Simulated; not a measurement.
Species: neutral berkelium. Configuration: [Rn] 5f9 7s2.

Calculated with a radial shooting solver on a logarithmic mesh with Libxc functionals: Dirac Kohn-Sham, LDA (Slater exchange, Perdew-Wang correlation), spin-unpolarised, spherical densities, finite nucleus; open shells fill j = l - 1/2 first; Fermi nuclear charge, rms radius 5.82 fm (estimated from 0.836 A^(1/3) + 0.57 fm).

Energy parts (hartree):
total: -32183.4744
kinetic: 40564.1700
electron-nucleus: -84158.9657
Hartree: 11924.2260
exchange-correlation: -512.9046

Orbitals (lengths in bohr, moments of r in powers of bohr; <r^-3> diverges for s and p1/2; r(90%) holds 90 % of the orbital's charge):
| orbital | occ. | eigenvalue (hartree) | <r^-3> | <r^2> | r(90%) |
|---|---|---|---|---|---|
| 1s1/2 | 2 | -4836.343 | - | 0.0002252 | 0.0235 |
| 2s1/2 | 2 | -921.9438 | - | 0.003285 | 0.0827 |
| 2p1/2 | 2 | -892.1075 | - | 0.002231 | 0.0712 |
| 2p3/2 | 4 | -708.6952 | 42880 | 0.003389 | 0.0858 |
| 3s1/2 | 2 | -236.5856 | - | 0.02130 | 0.201 |
| 3p1/2 | 2 | -222.6544 | - | 0.01899 | 0.193 |
| 3p3/2 | 4 | -179.8150 | 10880 | 0.02504 | 0.220 |
| 3d3/2 | 4 | -157.6044 | 1949 | 0.01865 | 0.196 |
| 3d5/2 | 6 | -149.1785 | 1451 | 0.02025 | 0.203 |
| 4s1/2 | 2 | -62.02793 | - | 0.09767 | 0.421 |
| 4p1/2 | 2 | -55.58950 | - | 0.09659 | 0.422 |
| 4p3/2 | 4 | -44.11482 | 2957 | 0.1230 | 0.475 |
| 4d3/2 | 4 | -33.84244 | 503.1 | 0.1206 | 0.479 |
| 4d5/2 | 6 | -31.77200 | 363.7 | 0.1287 | 0.494 |
| 4f5/2 | 6 | -18.22720 | 92.82 | 0.1186 | 0.492 |
| 4f7/2 | 8 | -17.66377 | 86.23 | 0.1225 | 0.499 |
| 5s1/2 | 2 | -14.05590 | - | 0.4051 | 0.849 |
| 5p1/2 | 2 | -11.43899 | - | 0.4340 | 0.884 |
| 5p3/2 | 4 | -8.53481 | 744.0 | 0.5539 | 0.999 |
| 5d3/2 | 4 | -4.68653 | 107.1 | 0.6813 | 1.13 |
| 5d5/2 | 6 | -4.25480 | 75.97 | 0.7320 | 1.17 |
| 5f5/2 | 6 | -0.15573 | 9.308 | 1.936 | 2.02 |
| 5f7/2 | 3 | -0.10264 | 8.250 | 2.173 | 2.14 |
| 6s1/2 | 2 | -1.98683 | - | 1.989 | 1.90 |
| 6p1/2 | 2 | -1.22060 | - | 2.513 | 2.16 |
| 6p3/2 | 4 | -0.77482 | 105.4 | 3.563 | 2.59 |
| 7s1/2 | 2 | -0.15187 | - | 17.68 | 5.84 |

The highest occupied level is 5f7/2 at -2.793 eV. The density falls to 0.001 e/bohr^3 at r = 5.10 bohr. The electron density at the nucleus is 9.411e+06 e/bohr^3. Summed over all electrons, <r^2> = 92.00 bohr^2, which gives a Langevin (diamagnetic) susceptibility term of -72.9 x 10^-6 cm^3/mol.

Time and hardware: the calculation behind this needed 0.21 s of wall time on one thread (processor not recorded).
